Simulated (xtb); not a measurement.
Someone meant to run GFN2-xTB run with xtb 6.7.1 on C$_{4}$H$_{4}$N (SMILES C1=C[N]C=C1), doublet, geometry from GFN2-xTB, atoms displaced at random by about 0.06 Å a coordinate.

xtb was given this input:
```
$ xtb mol.xyz --gfn 2 --chrg 0 --uhf 1 --opt --alpb dso --json

# file mol.xyz
9

C      0.35322923     1.18918780     0.32612031
C      1.13496821     0.13282983    -0.19184661
N      0.44998113    -1.01290374    -0.51604919
C     -0.83406329    -0.83616176    -0.20539660
C     -0.96883088     0.55370865     0.22802880
H      0.62810486     2.07597006     0.64600473
H      2.11381904     0.12968641    -0.28520718
H     -1.60004674    -1.63787947    -0.20046400
H     -1.87191162     0.99255368     0.53555699
```

Output, abridged:

```
   ID    Z sym.   atoms
    1    6 C      1, 2, 4, 5
    2    7 N      3
    3    1 H      6-9

           -------------------------------------------------
          |                Calculation Setup                |
           -------------------------------------------------

########################################################################
[ERROR] Program stopped due to fatal error
-2- Could not setup defaults
-1- solv_model_loadInternalParam: solvent: 'dso' is not parametrized
########################################################################
```

Q: Diagnose this run.

A: The solvent name is misspelt. The program stops before any SCF cycle: `-1- solv_model_loadInternalParam: solvent: 'dso' is not parametrized`. Mend: a solvent from the ALPB list, or none as in the mended run.
```diff
-$ xtb mol.xyz --gfn 2 --chrg 0 --uhf 1 --opt --alpb dso --json
+$ xtb mol.xyz --gfn 2 --chrg 0 --uhf 1 --opt --json
```
The mended run converges to -13.43196 Eh.
